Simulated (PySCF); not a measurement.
Fine-structure interval of Sg⁸⁹⁺ by level of theory

Sg⁸⁹⁺ [Ne] 3s2 3p5 [3p1/2^2 3p3/2^3, M_J = 3/2] → Sg⁸⁹⁺ [Ne] 3s2 3p5 [3p1/2^1 3p3/2^4, M_J = 1/2], as a difference of total energies. Calculation: PySCF 2.14, in an even-tempered Gaussian basis (17 s from 41 bohr⁻², ratio 2.4; 15 p from 53 bohr⁻², ratio 2.4; 4 d from 180 bohr⁻², ratio 2.6; 4 f from 270 bohr⁻², ratio 2.6); the two-component X2C-1e Hamiltonian. Correlated levels: 1s2 frozen; the 48 highest virtual spinors dropped. "Screened" scales the spin-orbit matrix elements by Boettger's factors to mimic the two-electron term; Breit and QED terms are absent.

```
                    method  fine-structure interval (cm⁻¹)
 GHF (screened spin-orbit)                        17515000
GMP2 (screened spin-orbit)                        17513000
     GHF (bare spin-orbit)                        17963000
```
